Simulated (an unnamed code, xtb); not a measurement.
C3H9BrSi2: which of two isomers lies lower

Structure a is `[SiH3][Si]1(Br)CCC1`, a singlet and structure b is `C[Si@]1(Br)CC[SiH2]1`, a singlet. Both are isolated molecules in the gas phase, relaxed with PBE-D3(BJ)/def2-SVP.

Runs give these differences E(b) − E(a): GFN2-xTB +0.264 eV; HF/STO-3G −0.205 eV (at GFN2-xTB geometries); r2SCAN-D4/def2-SVP −0.456 eV (at GFN2-xTB geometries).

Estimate E(b) − E(a) at the level CCSD(T)/def2-SVP + ΔMP2/def2-TZVPP.

Calculated at CCSD(T)/def2-SVP + ΔMP2/def2-TZVPP: E(b) − E(a) = −0.420 eV, so structure b lies lower.

How the difference moves with the method:

```tsv
level	geometry	E(b) − E(a) (eV)	departure from the last row (eV)	job, with rough time for the two
GFN2-xTB	GFN2-xTB	+0.264	+0.684	optimisation
HF/STO-3G	GFN2-xTB	−0.205	+0.216	single point, 0.54 s
r2SCAN-D4/def2-SVP	GFN2-xTB	−0.456	−0.035	single point, 5.2 s
PBE-D3(BJ)/def2-SVP	PBE-D3(BJ)/def2-SVP	−0.381	+0.039	optimisation, 42 s
HF/def2-SVP	PBE-D3(BJ)/def2-SVP	−0.341	+0.079	part of the CCSD(T) run
MP2/def2-SVP	PBE-D3(BJ)/def2-SVP	−0.375	+0.046	part of the CCSD(T) run
CCSD(T)/def2-SVP	PBE-D3(BJ)/def2-SVP	−0.340	+0.080	single point
CCSD(T)/def2-SVP + ΔMP2/def2-TZVPP	PBE-D3(BJ)/def2-SVP	−0.420		single point, 1.8 min
```

As drawn, b has 1 C–Si, 1 C–H in place of 1 C–C, 1 Si–H.

GFN2-xTB puts the two in the other order. The largest departure from CCSD(T)/def2-SVP + ΔMP2/def2-TZVPP is that of GFN2-xTB, 0.684 eV. The last row adds to CCSD(T) the change of the MP2 difference between the two basis sets, here −0.080 eV.

With thermal terms from frequencies at re-optimised GFN2-xTB minima (ideal gas, soft modes damped towards free rotors, one conformer each, 298.15 K, 1 atm): on the last row, ΔE + ΔZPE = −0.386, ΔH = −0.384, ΔG = −0.367 eV.

The correlated steps freeze 22 core orbitals; the filled d shell of Br is correlated, in a basis made for valence electrons. Mirror images aren't counted in ΔG. Programs: unnamed code, xtb 6.7.1; the last row on 4 threads of Arm Neoverse V1 on a shared host.
